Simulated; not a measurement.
Q: These are the eigenvalues of the occupied orbitals of an atom or ion with whole-number occupations (hartree). All-electron calculation, Dirac Kohn-Sham, XLYP, spin-unpolarised, spherical densities, finite nucleus; Fermi nuclear charge, rms radius of each element as measured or else 0.836 A^(1/3) + 0.57 fm. Program: a radial shooting solver on a logarithmic mesh with Libxc functionals.

orbital  eigenvalue
1s1/2     -3820.203
2s1/2     -702.5450
2p1/2     -677.0311
2p3/2     -563.9876
3s1/2     -175.2695
3p1/2     -163.5686
3p3/2     -137.8382
3d3/2     -118.8055
3d5/2     -113.4688
4s1/2     -44.01837
4p1/2     -38.79980
4p3/2     -32.24840
4d3/2     -23.79620
4d5/2     -22.57907
4f5/2     -11.51491
4f7/2     -11.21226
5s1/2     -10.22865
5p1/2      -8.28303
5p3/2      -6.84126
5d3/2      -4.00611
5d5/2      -3.80004
6s1/2      -2.55913
6p1/2      -2.00981
6p3/2      -1.76287

Which element is it, and in what charge state? The configuration may be excited. Open shells, if any, are shared by 2j + 1.

A: Z = 88, radium, charge +4: Ra4+ in [Hg] 6p4. The list shows which subshells hold electrons but not how many an open one holds; the 1s level, -3820.2 hartree, gives Z - s = 87.4 by -(Z - s)^2/2, which with screening and relativity narrows Z to a few neighbours, and the depths of the outer levels then fix element, charge and occupations together.

Timing: the run behind this needed 0.18 s of wall time on one thread (processor not recorded).
